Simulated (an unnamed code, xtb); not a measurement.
**CH7ClSiSn: which of two conformers lies lower**

We compare a, `C[SiH2][SnH2][Cl]`, a singlet, with b, `C[SiH2][SnH2][Cl]`, a singlet. Both are isolated molecules in the gas phase, relaxed with PBE0-D3(BJ)/def2-SVP.

a (Å):

```xyz
11

C    -0.9778    1.5141   -0.9809
Cl    2.6692    0.4638   -1.8568
Si   -0.2799    0.7191    0.5709
Sn    2.2801    0.8948    0.4527
H    -0.4798    1.0915   -1.8667
H    -0.8023    2.6003   -0.9757
H    -2.0609    1.3363   -1.0608
H    -0.6221   -0.7343    0.6460
H    -0.7728    1.3822    1.8185
H     3.1959   -0.2869    1.2901
H     2.9516    2.4491    0.7257
```

b (Å):

```xyz
11

C    -1.9064    0.4799   -1.4052
Cl    2.4879   -2.1859    0.8328
Si   -0.5247   -0.7931   -1.2720
Sn    0.8373   -0.4826    0.8847
H    -2.4745    0.3257   -2.3356
H    -2.6065    0.3948   -0.5605
H    -1.5025    1.5035   -1.4182
H    -1.0753   -2.1821   -1.2513
H     0.4272   -0.6734   -2.4178
H     1.7149    0.9876    0.9945
H    -0.0281   -0.7424    2.3433
```

**Question.** Estimate E(b) − E(a) at the level CCSD(T)/def2-SVP + ΔMP2/def2-TZVPP.

**Answer.** Too close to call at this level: CCSD(T)/def2-SVP + ΔMP2/def2-TZVPP gives E(b) − E(a) = +2.97 kJ/mol.

The same difference at several levels:

```json
{"level": "PBE0-D3(BJ)/def2-SVP", "geometry": "PBE0-D3(BJ)/def2-SVP", "E(b) − E(a) (kJ/mol)": "+4.78", "departure from the last row (kJ/mol)": "+1.80", "job, with rough time for the two": "optimisation, 65 s"}
{"level": "HF/def2-SVP", "geometry": "PBE0-D3(BJ)/def2-SVP", "E(b) − E(a) (kJ/mol)": "+1.92", "departure from the last row (kJ/mol)": "−1.05", "job, with rough time for the two": "part of the CCSD(T) run"}
{"level": "MP2/def2-SVP", "geometry": "PBE0-D3(BJ)/def2-SVP", "E(b) − E(a) (kJ/mol)": "+3.89", "departure from the last row (kJ/mol)": "+0.92", "job, with rough time for the two": "part of the CCSD(T) run"}
{"level": "CCSD(T)/def2-SVP", "geometry": "PBE0-D3(BJ)/def2-SVP", "E(b) − E(a) (kJ/mol)": "+3.66", "departure from the last row (kJ/mol)": "+0.68", "job, with rough time for the two": "single point"}
{"level": "CCSD(T)/def2-SVP + ΔMP2/def2-TZVPP", "geometry": "PBE0-D3(BJ)/def2-SVP", "E(b) − E(a) (kJ/mol)": "+2.97", "departure from the last row (kJ/mol)": "", "job, with rough time for the two": "single point, 25 s"}
```

The largest departure from CCSD(T)/def2-SVP + ΔMP2/def2-TZVPP is that of PBE0-D3(BJ)/def2-SVP, 1.80 kJ/mol. Levels run at GFN2-xTB geometries aren't shown. The last row adds to CCSD(T) the change of the MP2 difference between the two basis sets, here −0.68 kJ/mol.

With harmonic frequencies from PBE0-D3(BJ)/def2-SVP (ideal gas, rigid rotor, one conformer each, 298.15 K, 1 atm): on the last row, ΔE + ΔZPE = +2.69 kJ/mol. A mode under 50 cm⁻¹ makes harmonic enthalpies and free energies unreliable, so none is given.

The correlated steps freeze 15 core orbitals; the filled d shell of Sn is correlated, in a basis made for valence electrons. Atoms past krypton carry core potentials in the def2 sets and no spin–orbit term is included. Codes used: unnamed code; the last row on 2 threads of Intel(R) Xeon(R) 6975P-C (Granite Rapids) on a shared host.

Run times (inputs of 11 atoms): on 2 threads of Intel Xeon 6975P-C (Granite Rapids). The machines were shared, so the times are rough. The unnamed code was a development build.
